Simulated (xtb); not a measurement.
xtb input (GFN1-xTB):

```bash
xtb mol.xyz --gfn 1 --opt tight --chrg 0 --uhf 1
```
mol.xyz:
```
2

Se    -0.00000000    -0.00000000    -0.04214025
H      0.00000000     0.00000000     1.43276842
```

Output:

```
-----------------------------------------------------------
     |                   =====================                   |
     |                           x T B                           |
     |                   =====================                   |
     |                         S. Grimme                         |
     |          Mulliken Center for Theoretical Chemistry        |
     |                    University of Bonn                     |
      -----------------------------------------------------------

   xtb is free software: you can redistribute it and/or modify it under
   the terms of the GNU Lesser General Public License as published by
   the Free Software Foundation, either version 3 of the License, or
   (at your option) any later version.

   xtb is distributed in the hope that it will be useful,
   but WITHOUT ANY WARRANTY; without even the implied warranty of
   MERCHANTABILITY or FITNESS FOR A PARTICULAR PURPOSE.  See the
   GNU Lesser General Public License for more details.

   Cite this work as:
   * C. Bannwarth, E. Caldeweyher, S. Ehlert, A. Hansen, P. Pracht,
     J. Seibert, S. Spicher, S. Grimme, WIREs Comput. Mol. Sci., 2020, 11,
     e01493. DOI: 10.1002/wcms.1493

   for GFN2-xTB:
   * C. Bannwarth, S. Ehlert and S. Grimme., J. Chem. Theory Comput., 2019,
     15, 1652-1671. DOI: 10.1021/acs.jctc.8b01176
   for GFN1-xTB:
   * S. Grimme, C. Bannwarth, P. Shushkov, J. Chem. Theory Comput., 2017,
     13, 1989-2009. DOI: 10.1021/acs.jctc.7b00118
   for GFN0-xTB:
   * P. Pracht, E. Caldeweyher, S. Ehlert, S. Grimme, ChemRxiv, 2019, preprint.
     DOI: 10.26434/chemrxiv.8326202.v1
   for GFN-FF:
   * S. Spicher and S. Grimme, Angew. Chem. Int. Ed., 2020, 59, 15665-15673.
     DOI: 10.1002/anie.202004239

   for ALPB and GBSA implicit solvation:
   * S. Ehlert, M. Stahn, S. Spicher, S. Grimme, J. Chem. Theory Comput.,
     2021, 17, 4250-4261. DOI: 10.1021/acs.jctc.1c00471

   for ddCOSMO and CPCM-X implicit solvation:
   * M. Stahn, S. Ehlert, S. Grimme, J. Phys. Chem. A,
     2023, XX, XXXX-XXXX. DOI: 10.1021/acs.jpca.3c04382

   for DFT-D4:
   * E. Caldeweyher, C. Bannwarth and S. Grimme, J. Chem. Phys., 2017,
     147, 034112. DOI: 10.1063/1.4993215
   * E. Caldeweyher, S. Ehlert, A. Hansen, H. Neugebauer, S. Spicher,
     C. Bannwarth and S. Grimme, J. Chem. Phys., 2019, 150, 154122.
     DOI: 10.1063/1.5090222
   * E. Caldeweyher, J.-M. Mewes, S. Ehlert and S. Grimme, Phys. Chem. Chem. Phys.
     2020, 22, 8499-8512. DOI: 10.1039/D0CP00502A

   for sTDA-xTB:
   * S. Grimme and C. Bannwarth, J. Chem. Phys., 2016, 145, 054103.
     DOI: 10.1063/1.4959605

   in the mass-spec context:
   * V. Asgeirsson, C. Bauer and S. Grimme, Chem. Sci., 2017, 8, 4879.
[...]
         5                         -0.1414976              -3.8503 (LUMO)
         6                         -0.0745097              -2.0275
         7                         -0.0262047              -0.7131
         8                         -0.0262047              -0.7131
         9                         -0.0262047              -0.7131
       ...                                ...                  ...
        11                          0.5301386              14.4258
      -------------------------------------------------------------
                  HL-Gap            0.2359843 Eh            6.4215 eV
             Fermi-level           -0.3184858 Eh           -8.6664 eV

 SCC (total)                   0 d,  0 h,  0 min,  0.001 sec
 SCC setup                      ...        0 min,  0.000 sec (  5.213%)
 Dispersion                     ...        0 min,  0.000 sec (  2.089%)
 classical contributions        ...        0 min,  0.000 sec (  0.692%)
 integral evaluation            ...        0 min,  0.000 sec ( 34.361%)
 iterations                     ...        0 min,  0.000 sec ( 26.149%)
 molecular gradient             ...        0 min,  0.000 sec ( 23.074%)
 printout                       ...        0 min,  0.000 sec (  7.453%)

         :::::::::::::::::::::::::::::::::::::::::::::::::::::
         ::                     SUMMARY                     ::
         :::::::::::::::::::::::::::::::::::::::::::::::::::::
         :: total energy              -3.821149326163 Eh    ::
         :: gradient norm              0.000076523539 Eh/a0 ::
         :: HOMO-LUMO gap              6.421459754636 eV    ::
         ::.................................................::
         :: SCC energy                -3.827613760539 Eh    ::
         :: -> electrostatic           0.000211368160 Eh    ::
         :: repulsion energy           0.006608499309 Eh    ::
         :: dispersion energy         -0.000144064933 Eh    ::
         :: halogen bond corr.         0.000000000000 Eh    ::
         :: add. restraining           0.000000000000 Eh    ::
         :: total charge               0.000000000000 e     ::
         :::::::::::::::::::::::::::::::::::::::::::::::::::::

           -------------------------------------------------
          |                Property Printout                |
           -------------------------------------------------

    * Orbital Energies and Occupations

         #    Occupation            Energy/Eh            Energy/eV
      -------------------------------------------------------------
         1        2.0000           -0.8497999             -23.1242
         2        2.0000           -0.4893280             -13.3153
         3        1.5000           -0.3774819             -10.2718
         4        1.5000           -0.3774819             -10.2718 (HOMO)
         5                         -0.1414976              -3.8503 (LUMO)
         6                         -0.0745097              -2.0275
         7                         -0.0262047              -0.7131
         8                         -0.0262047              -0.7131
         9                         -0.0262047              -0.7131
        10                         -0.0262047              -0.7131
        11                          0.5301386              14.4258
      -------------------------------------------------------------
                  HL-Gap            0.2359843 Eh            6.4215 eV
             Fermi-level           -0.3184858 Eh           -8.6664 eV

  Mulliken/CM5 charges         n(s)   n(p)   n(d)
     1Se   -0.04053 -0.09212   1.958  4.093 -0.011
     2H     0.04053  0.09212   0.959  0.000  0.000

Wiberg/Mayer (AO) data.
largest (>0.10) Wiberg bond orders for each atom

 ---------------------------------------------------------------------------
     #   Z sym  total        # sym  WBO       # sym  WBO       # sym  WBO
 ---------------------------------------------------------------------------
     1  34 Se   1.004 --     2 H    1.004
     2   1 H    1.004 --     1 Se   1.004
 ---------------------------------------------------------------------------

Topologies differ in total number of bonds
Writing topology from bond orders to xtbtopo.mol

 dipole moment from electron density (au)
     X       Y       Z
   0.0000  -0.0000   0.1200  total (Debye):    0.305

           -------------------------------------------------
          |                Geometry Summary                 |
           -------------------------------------------------

      molecular mass/u    :       79.9673293
   center of mass at/Å    :        0.0000000      -0.0000000      -0.0110187
  moments of inertia/u·Å² :        0.0000000E+00   0.2090171E+01   0.2090171E+01
rotational constants/cm⁻¹ :             Infinity   0.8065193E+01   0.8065193E+01

 * 1 selected distances

     #   Z          #   Z                                           value/Å
     0   0          0   0                                         0.0000000 (max)

 * 0 distinct bonds (by element types)

   Z      Z             #   av. dist./Å        max./Å        min./Å

optimized geometry written to: xtbopt.xyz

           -------------------------------------------------
          | TOTAL ENERGY               -3.821149326163 Eh   |
          | GRADIENT NORM               0.000076523539 Eh/α |
          | HOMO-LUMO GAP               6.421459754636 eV   |
           -------------------------------------------------

------------------------------------------------------------------------
Note: The following floating-point exceptions are signalling: IEEE_DIVIDE_BY_ZERO IEEE_DENORMAL
normal termination of xtb
------------------------------------------------------------------------
 total:
 SCF:
 ANC optimizer:
```
